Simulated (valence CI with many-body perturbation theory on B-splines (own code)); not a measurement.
# Ts LXXIX: one-electron terms

Method: relativistic CI+MBPT: three valence electrons over a frozen Dirac-Fock core [Kr], radial functions for each j: 9 s, 9 p, 10 d, 8 f, 5 g, 3 h, 1 i, with the one-electron correlation potential Σ1, the two-electron term Σ2, the three-electron term Σ3, Breit, model QED; selected CI, second order for the rest (own B-spline code, finite nucleus).

No measured spectrum was set against this ion. As an estimate, large intervals hold to a few tenths of a per cent, small ones and those within an open d or f shell to about a per cent. Only levels of the ground parity were solved; by the run's estimate the other parity begins above the list, which can be wrong where configurations are misplaced. The start configuration was taken from a lighter ion of the sequence.

These are the spectroscopic orbitals of the CI (the correlating ones are not listed), shaped by the core and the other valence electrons. h is the expectation value of the core's Dirac-Fock operator, without the valence repulsion; Σ1 is computed up to l = 3 at one energy for each symmetry, that of its lowest orbital but kept below the first core excitation, so for empty shells it is not the orbital's own correlation shift; Breit and QED include the response of the core.

| Orbital | h (hartree) | Σ1 (cm⁻¹) | Breit (cm⁻¹) | QED (cm⁻¹) | ⟨r⟩ (bohr) |
| --- | --- | --- | --- | --- | --- |
| 5s1/2 | -180.95 | -15150 | 48535 | 31093 | 0.3404 |
| 6s1/2 | -118.57 | -6086 | 25024 | 16591 | 0.5193 |
| 7s1/2 | -83.723 | -3205 | 14413 | 9851 | 0.7364 |
| 5p1/2 | -176.68 | -16966 | 73638 | 8140 | 0.3371 |
| 6p1/2 | -116.24 | -7002 | 38970 | 4397 | 0.5181 |
| 7p1/2 | -82.32 | -3719 | 22167 | 2627 | 0.7373 |
| 5p3/2 | -156.29 | -10874 | 28633 | 8290 | 0.3838 |
| 6p3/2 | -105.2 | -4921 | 15852 | 4655 | 0.5743 |
| 7p3/2 | -75.665 | -2739 | 11612 | 2850 | 0.8036 |
| 4d3/2 | -245.1 | -28001 | 62528 | -2454 | 0.2149 |
| 5d3/2 | -149.97 | -13988 | 28415 | -709 | 0.3739 |
| 6d3/2 | -101.71 | -6622 | 15751 | -330 | 0.5696 |
| 4d5/2 | -237.54 | -24812 | 40030 | 577 | 0.2234 |
| 5d5/2 | -146.38 | -13406 | 18732 | 616 | 0.3841 |
| 6d5/2 | -99.715 | -6254 | 10565 | 394 | 0.5819 |
| 4f5/2 | -223.45 | -51133 | 27112 | -4173 | 0.1978 |
| 5f5/2 | -140.11 | -13944 | 12043 | -1677 | 0.3635 |
| 4f7/2 | -220.98 | -39701 | 12668 | -2424 | 0.2016 |
| 5f7/2 | -138.89 | -12529 | 5667 | -868 | 0.3677 |
| 5g7/2 | -134.19 |  | 1336 | -897 | 0.3315 |
| 5g9/2 | -133.67 |  | -641 | -505 | 0.3338 |

Among the shells of the start configuration 4d3, Σ1 is largest in size for 4d3/2, where it is 0.052 % of h.

Lowest root of each symmetry, sizes in configuration state functions:

| J | Parity | Roots | Reference | Variational | Second order | Change by selected CI (cm⁻¹) | Change by second order (cm⁻¹) |
| --- | --- | --- | --- | --- | --- | --- | --- |
| 1/2 | even | 1 | 40 | 2676 | 5795 | -3830 | -2 |
| 3/2 | even | 2 | 70 | 4447 | 10958 | -4301 | -2 |
| 5/2 | even | 2 | 84 | 5486 | 14167 | -3067 | -3 |
| 7/2 | even | 1 | 81 | 5279 | 15463 | -3687 | -5 |
| 9/2 | even | 1 | 70 | 4790 | 14375 | -3596 | -4 |

Cost: the calculation behind this took 46 s of wall time on one thread of Arm Neoverse V1. The host was shared, so the time is rough.
